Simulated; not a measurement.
The numbers below are computed, except where a source is named.
All-electron atom: the plutonium ion Pu65+ in [Ne] 3s2 3p5.75 3d10 4s1 4p0.25 (fractional occupations, a model configuration).

Code: a radial shooting solver on a logarithmic mesh with Libxc functionals. Model: Dirac Kohn-Sham, BLYP, spin-unpolarised, spherical densities, finite nucleus; open shells fill j = l - 1/2 first; Fermi nuclear charge, rms radius 5.8948 fm.

Energy parts (eV):
part                       energy
total                  -703528.51
kinetic                 890096.92
electron-nucleus      -1690162.43
Hartree                 105669.80
exchange-correlation     -9132.80

Orbitals (lengths in bohr, moments of r in powers of bohr):
| orbital | occ. | eigenvalue (eV) | <r> |
|---|---|---|---|
| 1s1/2 | 2 | -126136.6 | 0.01323 |
| 2s1/2 | 2 | -27105.73 | 0.05456 |
| 2p1/2 | 2 | -26356.49 | 0.04400 |
| 2p3/2 | 4 | -22068.31 | 0.05443 |
| 3s1/2 | 2 | -9749.722 | 0.1397 |
| 3p1/2 | 2 | -9415.961 | 0.1307 |
| 3p3/2 | 3.75 | -8373.489 | 0.1480 |
| 3d3/2 | 4 | -7861.378 | 0.1270 |
| 3d5/2 | 6 | -7647.747 | 0.1321 |
| 4s1/2 | 1 | -4877.881 | 0.2745 |
| 4p1/2 | 0.25 | -4731.004 | 0.2685 |
| 4p3/2 | 0 | -4358.224 | 0.2926 |

The highest occupied level is 4p1/2 at -4731.0 eV. Summed over all electrons, <r^2> = 0.5094 bohr^2, which gives a Langevin (diamagnetic) susceptibility term of -0.403 x 10^-6 cm^3/mol. The electron density at the nucleus is 7.215e+06 e/bohr^3.

Time and hardware: the calculation behind this took 0.07 s of wall time on one thread (processor not recorded).
